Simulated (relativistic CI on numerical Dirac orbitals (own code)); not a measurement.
## Mt⁵²⁺: computed level list

Computed by Dirac-Coulomb-Breit CI, KLI orbitals optimised for each configuration, QED by a radiative potential, unscaled Slater integrals (own radial code, finite nucleus).

Configurations in the expansion (outside the closed core [Ar] 3d10): 4s²4p⁶4d¹⁰4f¹¹, 4s²4p⁶4d⁹4f¹², 4s²4p⁶4d¹⁰4f¹⁰5s, 4s²4p⁶4d⁸4f¹³, 4s²4p⁶4d¹⁰4f⁹5s², 4s²4p⁵4d¹⁰4f¹², 4s²4p⁶4d¹⁰4f¹⁰5p, 4s²4p⁶4d¹⁰4f⁹5s5p, 4s²4p⁶4d⁹4f¹¹5s, 4s²4p⁶4d¹⁰4f¹⁰5d, 4s²4p⁴4d¹⁰4f¹³, 4s²4p⁶4d⁹4f¹⁰5s², 4s4p⁶4d¹⁰4f¹², 4s²4p⁶4d¹⁰4f⁹5p², 4s²4p⁵4d⁹4f¹³, 4s²4p⁶4d¹⁰4f¹⁰6s, 4p⁶4d¹⁰4f¹³, 4s4p⁶4d⁹4f¹³, 4s4p⁵4d¹⁰4f¹³, 4s4p⁶4d¹⁰4f¹¹5s, 4p⁶4d¹⁰4f¹²5s, 4p⁶4d¹⁰4f¹²5p, 4p⁶4d¹⁰4f¹¹5s². Levels of other configurations are missing.

The lowest level is 4s²4p⁶4d¹⁰4f¹¹ ⁴I°15/2, with 75 % of that term; Hund's rules for 4s²4p⁶4d¹⁰4f¹¹ give ⁴I° with J = 15/2, in agreement.

```csv
No.,Configuration,Term,J,E (eV),%,Landé g,Lifetime (s)
1,4s²4p⁶4d¹⁰4f¹¹,⁴I°,15/2,0.000,75,1.156,
2,4s²4p⁶4d¹⁰4f¹¹,²G°,9/2,5.658,47,1.139,
3,4s²4p⁶4d¹⁰4f¹¹,²H°,11/2,8.175,50,1.134,7.28e-01
4,4s²4p⁶4d¹⁰4f¹¹,²P°,3/2,9.386,39,1.166,
5,4s²4p⁶4d¹⁰4f¹¹,²D°,5/2,16.820,59,1.150,1.72e-02
6,4s²4p⁶4d¹⁰4f¹¹,²F°,7/2,20.927,50,1.145,4.75e-02
7,4s²4p⁶4d¹⁰4f¹¹,⁴I°,13/2,31.528,92,1.085,1.92e-06
8,4s²4p⁶4d¹⁰4f¹¹,²H°,9/2,36.980,39,1.037,2.90e-06
9,4s²4p⁶4d¹⁰4f¹¹,⁴G°,11/2,38.464,39,1.120,6.10e-06
10,4s²4p⁶4d¹⁰4f¹¹,⁴F°,7/2,38.999,62,1.102,2.56e-06
11,4s²4p⁶4d¹⁰4f¹¹,²K°,15/2,39.840,54,1.059,4.37e-06
12,4s²4p⁶4d¹⁰4f¹¹,⁴S°,3/2,39.966,49,1.318,3.07e-06
13,4s²4p⁶4d¹⁰4f¹¹,⁴G°,9/2,42.668,69,1.154,2.59e-06
14,4s²4p⁶4d¹⁰4f¹¹,²D°,5/2,43.478,53,1.152,6.07e-06
15,4s²4p⁶4d¹⁰4f¹¹,²P°,1/2,45.236,77,0.504,4.68e-06
16,4s²4p⁶4d¹⁰4f¹¹,²I°,13/2,46.095,69,1.025,2.56e-05
17,4s²4p⁶4d¹⁰4f¹¹,²I°,11/2,47.054,47,1.026,6.94e-06
18,4s²4p⁶4d¹⁰4f¹¹,²L°,17/2,48.091,100,1.050,7.23e-05
19,4s²4p⁶4d¹⁰4f¹¹,⁴D°,3/2,48.382,43,0.984,2.76e-06
20,4s²4p⁶4d¹⁰4f¹¹,⁴D°,7/2,49.147,65,1.286,4.49e-06
21,4s²4p⁶4d¹⁰4f¹¹,²F°,5/2,49.163,36,0.895,2.93e-06
22,4s²4p⁶4d¹⁰4f¹¹,²H°,9/2,54.629,59,0.979,1.60e-05
23,4s²4p⁶4d¹⁰4f¹¹,²G°,7/2,60.687,78,0.945,9.91e-06
24,4s²4p⁶4d¹⁰4f¹¹,⁴I°,11/2,66.113,70,1.000,1.14e-06
25,4s²4p⁶4d¹⁰4f¹¹,⁴I°,9/2,69.833,42,0.970,1.62e-06
26,4s²4p⁶4d¹⁰4f¹¹,²F°,5/2,72.469,87,0.869,5.38e-06
27,4s²4p⁶4d¹⁰4f¹¹,⁴F°,5/2,74.369,46,1.001,1.53e-06
28,4s²4p⁶4d¹⁰4f¹¹,⁴F°,3/2,74.690,32,1.139,1.51e-06
29,4s²4p⁶4d¹⁰4f¹¹,²G°,7/2,74.987,51,0.958,2.16e-06
30,4s²4p⁶4d¹⁰4f¹¹,²K°,13/2,75.352,62,0.980,2.50e-06
31,4s²4p⁶4d¹⁰4f¹¹,²L°,15/2,79.506,75,0.966,2.48e-06
32,4s²4p⁶4d¹⁰4f¹¹,²F°,7/2,80.782,45,1.102,1.15e-06
33,4s²4p⁶4d¹⁰4f¹¹,²D°,3/2,80.917,40,0.999,1.99e-06
34,4s²4p⁶4d¹⁰4f¹¹,⁴D°,5/2,81.468,39,1.083,1.50e-06
35,4s²4p⁶4d¹⁰4f¹¹,⁴D°,1/2,81.666,77,0.139,1.81e-06
36,4s²4p⁶4d¹⁰4f¹¹,²H°,11/2,82.346,48,1.015,2.44e-06
37,4s²4p⁶4d¹⁰4f¹¹,²G°,9/2,88.842,65,1.044,2.33e-06
38,4s²4p⁶4d¹⁰4f¹¹,²H°,9/2,103.094,46,0.885,1.03e-06
39,4s²4p⁶4d¹⁰4f¹¹,²F°,7/2,104.711,79,1.113,1.76e-06
40,4s²4p⁶4d¹⁰4f¹¹,²D°,3/2,112.361,54,0.874,9.81e-07
41,4s²4p⁶4d¹⁰4f¹¹,²F°,5/2,119.514,58,0.871,8.26e-07
42,4f¹⁰(5I)5s,⁶I,17/2,441.275,51,1.214,9.76e-07
43,4f¹⁰(5I)5s,⁴I,15/2,444.472,38,1.110,4.72e-07
44,4f¹⁰(3G)5s,⁴G,11/2,450.197,48,1.241,2.47e-07
45,4f¹⁰(1D)5s,²D,5/2,452.030,28,1.346,1.61e-07
```

Energies count from the lowest computed level; ° marks odd parity; lifetimes are radiative, by E1, M1, E2, M2 decay to levels of this space only; some are left blank where a channel outside the calculation adds to the decay or the decay crosses a small, uncertain gap. Percentages are summed over parent terms; the parents shown are those of the largest component, closed shells are left out there.

The mean weight of the leading LS term, summed over parents, in these 45 levels is 56 %, and that of the leading jj configuration (from the same eigenvectors) 98 %, so jj coupling describes them better and the LS labels are nominal.

At this charge energies of transitions that change n are usually good to better than 1 %, and those within a shell (Δn = 0) to a few per cent.

LS names give the leading component of a level, which can be under half, so a name can repeat, a term be missing and a line seem to break the LS rules.

Time and hardware: the run behind this took 28 s (wall time) on one thread (processor not recorded).
